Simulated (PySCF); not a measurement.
NMR data simulated for an unnamed compound:

1H NMR (400 MHz, computed): δ 6.79 (m, 1H), 5.88 (m, 1H), 5.83 (m, 1H), 5.48 (m, 2H), 5.47 (m, 1H), 5.46 (m, 1H), 4.70 (s, 3H), 0.92 (m, 2H).

13C{1H} NMR (computed): δ 142.8 (CH), 142.0 (CH), 130.1 (CH), 122.2 (CH2).

PySCF calculation with GFN2-xTB structure and shielding tensors at PBE0/pcSseg-1 (GIAO); single conformer, non-relativistic Hamiltonian, equivalent nuclei averaged, in vacuum.

Scale: 1H, 13C against TMS (reference shieldings calculated alike).

Which of these does the molecule contain: a Si–H bond, a non-aromatic C=C double bond, an S-methyl group, an amide, an N-methyl group, a vinyl group CH=CH2?

## Answers


- A Si–H bond: yes (δH 4.70 (s)).
- A non-aromatic C=C double bond: yes.
- An S-methyl group: no.
- An amide: no.
- An N-methyl group: no.
- A vinyl group CH=CH2: yes (δC 122.2, 142.8; δH 5.47 (m), 5.46 (m), 6.79 (m)).

The data belong to SMILES C=C/C=C\N([SiH3])[SiH2]P, C₄H₁₂NPSi₂; they needn't prove each group on their own.

Carbon signals by region: 4 in the sp2 and nitrile region (100–160 ppm).

Splittings by 31P in the carbon and heteronuclear signals aren't shown, as no couplings were computed. Shifts are as computed. Against solution values, carbons near 30 ppm lie about +3 ppm off and those near 130 ppm about +5 ppm. Of 1309 compounds with measured shifts, 239 miss one by over three times the rms of a fit or turn the order of signals round; such compounds aren't used in these exercises. No couplings were computed; multiplicities are counted from neighbouring protons, with m where these are inequivalent, close in shift, in a saturated or five-membered ring or joined by F or P, and br s for small geminal =CH2 splittings.

Timing: the PBE0/pcSseg-1 NMR shielding run behind this (20 atoms in its input) took 83 s of wall time on one thread of Arm Neoverse N1, with a peak memory of 1 GiB. The host was shared with other jobs.
